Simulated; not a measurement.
Po, 84 electrons, occupied as [Hg] 6p3 5f1 (not the ground configuration). All-electron calculation, non-relativistic Kohn-Sham, MS2 meta-GGA, spin-polarised, spherical densities, point nucleus; open shells are filled with parallel spins first (spin-orbit coupling, left out, can overturn this in heavy ions); meta-GGA in the generalised Kohn-Sham scheme; relativity is left out, which matters for an element this heavy. Program: a radial shooting solver on a logarithmic mesh with Libxc functionals.

Normalised radial functions P(r) = r R(r), r in bohr:

r,5d down,6p down
0.0008552,0.0000,0.0003
0.001473,0.0000,0.0009
0.002518,0.0001,0.0025
0.004339,0.0005,0.0067
0.007475,0.0021,0.0175
0.01278,0.0092,0.0405
0.02201,0.0366,0.0788
0.03792,0.1211,0.1041
0.06481,0.2879,0.0336
0.1117,0.3662,-0.1295
0.1924,-0.0870,-0.0330
0.3288,-0.5545,0.2115
0.5665,0.2711,-0.1732
0.9761,1.0712,-0.2034
1.668,0.5752,0.5201
2.874,0.0858,0.6276
4.952,0.0024,0.1916
8.464,0.0000,0.0145
14.58,0.0000,0.0001
25.12,0.0000,0.0000
42.94,0.0000,0.0000

5d down: eigenvalue -44.313 eV, 2 radial nodes at r = 0.180, 0.503 bohr, <r> = 1.15 bohr, 90 % of the charge inside 1.70 bohr. 6p down (empty): eigenvalue -9.713 eV, 4 radial nodes at r = 0.0728, 0.203, 0.476, 1.15 bohr, <r> = 2.70 bohr, 90 % of the charge inside 3.97 bohr.

Cost: the run behind this took 0.25 s (wall time) on one thread (processor not recorded).
